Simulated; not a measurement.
The same path of FGeH3 + H4Si (10 atoms, charge 0, multiplicity 1) was run twice with different band settings. Lost on the way: Ge1–F2, Si6–H10. Made: Ge1–Si6, F2–H10.

Level of theory: RKS PBE-D4/def2-SVP.

Relaxed end points:

```xyz
10
Properties=species:S:1:pos:R:3
Ge 0.544 -0.042 -0.249
F 0.881 -0.004 1.482
H 1.917 0.105 -0.950
H -0.389 1.159 -0.555
H -0.126 -1.406 -0.550
Si -3.063 0.038 1.405
H -3.134 -0.850 0.192
H -4.027 -0.460 2.445
H -3.424 1.441 1.004
H -1.666 0.018 1.957
```

```xyz
10
Properties=species:S:1:pos:R:3
Ge -0.398 -0.085 -0.491
F -0.145 0.015 2.659
H 0.662 0.950 -0.053
H -0.643 0.061 -2.018
H 0.137 -1.515 -0.226
Si -2.447 0.243 0.702
H -3.654 -0.061 -0.144
H -2.505 -0.727 1.869
H -2.568 1.632 1.256
H -0.925 -0.513 2.629
```

Common settings: movable images 5; climbing image yes; optimiser quadratic models (default); start path through a guess of the saddle point; force threshold 0.05 eV/Å; iteration limit 60; end points relaxed.

| run | spring |
| --- | --- |
| 1 | 5.0 eV/Å² |
| 2 | 0.1 eV/Å² |

Task: What does each run give, and how far can it be trusted?

Result: Run 1: converged after 14 iterations, highest image 1.874 eV above the first end. Neighbouring images differ by up to 1.6 eV, so the band resolves the path poorly. A vibrational analysis at the climbing image gives one clearly imaginary mode, 876i cm⁻¹: a first-order saddle point.
Run 2: converged after 22 iterations, highest image 1.873 eV above the first end. Neighbouring images differ by up to 1.3 eV, so the band resolves the path poorly. Another band between the same ends (5 images) ends at a top of the same energy, where a vibrational analysis finds 1 clearly imaginary mode.
The orbitals stay closed-shell, which can raise the energy where a bond breaks towards radicals; this wasn't checked here.

Wall-clock times: PBE-D4/def2-SVP relaxation (2 runs, 10 atoms), 7 to 15 s each; PBE-D4/def2-SVP vibrational analysis, 55 s; PBE-D4/def2-SVP path search (2 runs, 10 atoms), 1.7 to 2.7 min each. They ran on 2 threads of Arm Neoverse V2. Launch command: `dft run input.yaml --threads 2 --pin off --max-ram 3072MiB --backend cpu --events-out ev --progress --plain --runs-dir out`. Each time covers all that its run computed. The hosts were shared, and the program was a development build.
